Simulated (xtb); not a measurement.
Cl₄Hf, charge +1, doublet, geometry from GFN2-xTB of the parent state (such geometries of metal compounds can be far from the true shape) (the multiplicity is a formal guess).

Input for xtb:
```
$ xtb mol.xyz --gfn 2 --chrg 1 --uhf 1 --json

# file mol.xyz
5

Hf     0.00000000     0.00000000    -0.00000000
Cl     1.82374327    -0.59211105    -1.26725200
Cl     0.68133758     0.49595755     2.13830958
Cl    -1.01228908     1.84282251    -0.92835265
Cl    -1.49279177    -1.74666901     0.05729507
```

**Question.** What does this run give for the total energy, partial charges in atom order?

**Answer.** 
- total energy = -19.335471 Ha
- partial charges in atom order = Hf1 0.95, Cl2 0.01, Cl3 0.01, Cl4 0.01, Cl5 0.01
